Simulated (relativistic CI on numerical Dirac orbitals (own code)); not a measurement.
## Forbidden transitions in Lv⁹⁴⁺

Calculated at this level of theory: Dirac-Coulomb-Breit CI, orbitals from a KLI potential per configuration, model QED (radiative potential, 1s self-energy scaled to tabulated hydrogen-like ionisation energies up to Z = 110 and extrapolated), unscaled Slater integrals (own radial code, finite nucleus).

CI space (outside the closed core [Ne]): 3s2.3p6.3d4, 3s2.3p5.3d5, 3s2.3p4.3d6, 3s.3p6.3d5, 3p6.3d6, 3s2.3p6.3d3.4s, 3s.3p5.3d6, 3s2.3p6.3d3.4p, 3s2.3p6.3d3.4d, 3s2.3p4.3d5.4s, 3s2.3p5.3d4.4s, 3s2.3p6.3d3.4f, 3s2.3p6.3d2.4s2, 3s2.3p4.3d5.4p, 3s2.3p5.3d4.4p, 3s2.3p6.3d2.4s.4p, 3s2.3p6.3d2.4s.4d, 3s2.3p5.3d3.4s2, 3s2.3p6.3d3.5s, 3s2.3p6.3d2.4p2, 3s2.3p6.3d3.5p, 3s2.3p6.3d2.4p.4d, 3s2.3p5.3d3.4s.4p, 3s.3p6.3d4.4s, 3s2.3p6.3d3.5d, 3s2.3p6.3d3.5g, 3s.3p6.3d3.4s2, 3s2.3p6.3d3.6s. Levels of other configurations are missing.

| λ vac (nm) | Lower | Upper | Type | A (s⁻¹) | E lower (10³ cm⁻¹) | E upper (10³ cm⁻¹) |
| --- | --- | --- | --- | --- | --- | --- |
| 1.9253 | 3s2.3p6.3d4 3H_5 [13] | 3s2.3p6.3d4 1G_4 [57] | M1 | 5.60e+08 | 9482.3 | 14676.3 |
| 1.9896 | 3s2.3p6.3d4 3F_3 [5] | 3s2.3p6.3d4 3F_4 [21] | M1 | 4.93e+08 | 4912.5 | 9938.7 |
| 2.0164 | 3s2.3p6.3d4 3F_3 [5] | 3s2.3p6.3d4 3F_2 [20] | M1 | 1.32e+09 | 4912.5 | 9871.8 |
| 2.0326 | 3s2.3p6.3d4 5D_2 [8] | 3s2.3p6.3d4 3D_1 [46] | M1 | 1.94e+09 | 9402.6 | 14322.4 |
| 2.0329 | 3s2.3p6.3d4 5D_4 [40] | 3s2.3p6.3d4 3F_4 [107] | M1 | 2.27e+09 | 14210.7 | 19129.8 |
| 2.0428 | 3s2.3p6.3d4 5D_0 [9] | 3s2.3p6.3d4 3D_1 [46] | M1 | 1.71e+09 | 9427.1 | 14322.4 |
| 2.0438 | 3s2.3p6.3d4 5D_3 [41] | 3s2.3p6.3d4 3F_4 [107] | M1 | 1.47e+09 | 14236.9 | 19129.8 |
| 2.0554 | 3s2.3p6.3d4 3H_4 [10] | 3s2.3p6.3d4 3G_5 [45] | M1 | 3.69e+08 | 9432.0 | 14297.2 |
| 2.0640 | 3s2.3p6.3d4 1G_4 [3] | 3s2.3p6.3d4 3F_3 [15] | M1 | 8.86e+08 | 4775.7 | 9620.7 |
| 2.0666 | 3s2.3p6.3d4 3F_3 [15] | 3s2.3p6.3d4 3D_3 [51] | M1 | 9.38e+08 | 9620.7 | 14459.5 |
| 2.0685 | 3s2.3p6.3d4 5D_2 [8] | 3s2.3p6.3d4 5D_3 [41] | M1 | 2.35e+09 | 9402.6 | 14236.9 |
| 2.0769 | 3s2.3p6.3d4 3H_5 [13] | 3s2.3p6.3d4 3G_5 [45] | M1 | 5.51e+08 | 9482.3 | 14297.2 |
| 2.0849 | 3s2.3p6.3d4 3H_5 [13] | 3s2.3p6.3d4 3H_6 [43] | M1 | 8.99e+08 | 9482.3 | 14278.7 |
| 2.0909 | 3s2.3p6.3d4 1I_6 [14] | 3s2.3p6.3d4 3H_6 [43] | M1 | 8.02e+08 | 9496.1 | 14278.7 |
| 2.0926 | 3s2.3p6.3d4 3H_4 [10] | 3s2.3p6.3d4 5D_4 [40] | M1 | 2.68e+09 | 9432.0 | 14210.7 |
| 2.0929 | 3s2.3p6.3d4 3P_1 [2] | 3s2.3p6.3d4 5D_0 [9] | M1 | 4.20e+09 | 4649.0 | 9427.1 |
| 2.0995 | 3s2.3p6.3d4 3F_4 [21] | 3s2.3p6.3d4 3F_3 [61] | M1 | 1.03e+09 | 9938.7 | 14701.7 |
| 2.1031 | 3s2.3p6.3d4 5D_3 [12] | 3s2.3p6.3d4 5D_3 [41] | M1 | 1.41e+09 | 9482.1 | 14236.9 |
| 2.1037 | 3s2.3p6.3d4 3P_1 [2] | 3s2.3p6.3d4 5D_2 [8] | M1 | 2.75e+09 | 4649.0 | 9402.6 |
| 2.1041 | 3s2.3p6.3d4 1D_2 [4] | 3s2.3p6.3d4 3D_1 [17] | M1 | 1.78e+09 | 4873.7 | 9626.2 |
| 2.1148 | 3s2.3p6.3d4 5D_3 [12] | 3s2.3p6.3d4 5D_4 [40] | M1 | 8.26e+08 | 9482.1 | 14210.7 |
| 2.1226 | 3s2.3p6.3d4 3F_3 [5] | 3s2.3p6.3d4 3G_4 [16] | M1 | 3.40e+08 | 4912.5 | 9623.8 |
| 2.1247 | 3s2.3p6.3d4 1G_4 [3] | 3s2.3p6.3d4 3H_5 [13] | M1 | 9.75e+08 | 4775.7 | 9482.3 |
| 2.1398 | 3s2.3p6.3d4 3G_4 [16] | 3s2.3p6.3d4 3G_5 [45] | M1 | 8.07e+08 | 9623.8 | 14297.2 |
| 2.1433 | 3s2.3p5.3d5 3I°_7 [28] | 3s2.3p5.3d5 5H°_7 [75] | M1 | 1.31e+09 | 13908.5 | 18574.3 |
| 2.1477 | 3s2.3p6.3d4 1G_4 [3] | 3s2.3p6.3d4 3H_4 [10] | M1 | 1.93e+09 | 4775.7 | 9432.0 |
| 2.1510 | 3s2.3p6.3d4 3P_0 [1] | 3s2.3p6.3d4 3P_1 [2] | M1 | 2.14e+09 | 0.0 | 4649.0 |
| 2.1700 | 3s2.3p6.3d4 1D_2 [4] | 3s2.3p6.3d4 5D_3 [12] | M1 | 8.80e+08 | 4873.7 | 9482.1 |
| 2.1884 | 3s2.3p6.3d4 3F_3 [5] | 3s2.3p6.3d4 5D_3 [12] | M1 | 1.21e+09 | 4912.5 | 9482.1 |
| 2.2081 | 3s2.3p6.3d4 1D_2 [4] | 3s2.3p6.3d4 5D_2 [8] | M1 | 5.67e+08 | 4873.7 | 9402.6 |

Terms are leading LS components. Brackets give the number of a level in order of energy, since labels repeat. The list gives strong lines, with weight on those to low levels, among the lowest 400 of 9890 levels, so that lines to higher ones, which can be the strongest, are missing. Levels whose partners in the same complex of configurations lie outside the list can be far off, and so can their lines. Rates are taken at the computed energies, electric ones in the length gauge.

At this charge energies of transitions that change n are usually good to better than 1 %, and those within a shell (Δn = 0) to a few per cent.

LS names give the leading component of a level, which can be under half, so a name can repeat, a term be missing and a line seem to break the LS rules.

Cost: the run behind this took 27 s of wall time on one thread (processor not recorded).
